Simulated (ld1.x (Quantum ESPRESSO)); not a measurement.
**Sn (Z = 50): what ld1.x (Quantum ESPRESSO) 7.5 does with a changed input**

Command:

```bash
ld1.x < Sn.in > Sn.out
```

Input:

```
&input
   title='Sn', zed=50., rel=1, dft='PZ', iswitch=3,
   config='[Kr] 4d10 5s2 5p2 5d-2',
   nld=3, rlderiv=2.15, eminld=-3.0, emaxld=5.0, deld=0.02
 /
 &inputp
   pseudotype=2, tm=.true., lloc=-1, rcloc=1.55,
   nlcc=.true., new_core_ps=.true., rcore=1.15,
   file_pseudopw='Sn.UPF', file_wfcaegen='ae.wfc', file_wfcncgen='nc.wfc', file_beta='beta', file_chi='chi'
 /
3
5S  1  0   2.00   0.00  1.85  1.85  0.0
5P  2  1   2.00   0.30  1.95  1.95  0.0
5D  3  2  -2.00   0.45  1.50  1.50  0.0
 &test
   configts(1)='5s2 5p2'
 /
```

Output:

```
Program LD1 v.7.5

 %%%%%%%%%%%%%%%%%%%%%%%%%%%%%%%%%%%%%%%%%%%%%%%%%%%%%%%%%%%%%%%%%%%%%%%%%%%%%%
     Error in routine ld1_readin (1):
     unbound states must be empty
 %%%%%%%%%%%%%%%%%%%%%%%%%%%%%%%%%%%%%%%%%%%%%%%%%%%%%%%%%%%%%%%%%%%%%%%%%%%%%%

     stopping ...
```

Q: This input was made by a single change from one that runs to its end. What was changed?

A: The change: an energy typed for the occupied state 5P. The program refuses the input: "ld1_readin: unbound states must be empty".
